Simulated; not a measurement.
Species: Np. Configuration: [Hg] 5f4.25 6p5.75 6d1 7s2 (fractional occupations, a model configuration). Method: scalar-relativistic Kohn-Sham, RPBE, spin-polarised, spherical densities, finite nucleus; open shells are filled with parallel spins first (spin-orbit coupling, left out, can overturn this in heavy ions); Fermi nuclear charge, rms radius 5.7436 fm; computed with a radial shooting solver on a logarithmic mesh with Libxc functionals.

Radial electron density D(r) = 4 pi r^2 rho(r):

```
   r/bohr * D(r) (the largest magnitude, 183, reaches the edge; | marks zero)
 0.000631 |   *
 0.000869 |     *
 0.001206 |        *
 0.001661 |            *
 0.002288 |                  *
  0.00315 |                        *
 0.004373 |                               *
 0.006023 |                                     *
 0.008294 |                                       *
  0.01142 |                                      *
  0.01586 |                                   *
  0.02184 |                                     *
  0.03007 |                                               *
  0.04141 |                                                      *
  0.05749 |                                               *
  0.07917 |                                           *
    0.109 |                                                   *
   0.1501 |                                            *
   0.2084 |                                *
    0.287 |                                     *
   0.3953 |                         *
   0.5443 |            *
   0.7556 |          *
    1.041 |     *
    1.433 |  *
    1.973 | *
     2.74 |*
    3.773 *
    5.195 *
    7.155 *
    9.932 *
    13.68 *
```

D(r) has 4 maxima, at r = 0.00843, 0.0417, 0.116, 0.287 bohr, and minima at 0.0170, 0.0737, 0.205 bohr, inside which lie 1.84, 10.84, 30.09 electrons.

Cost: the calculation behind this took 0.49 s (wall time) on one thread (processor not recorded).
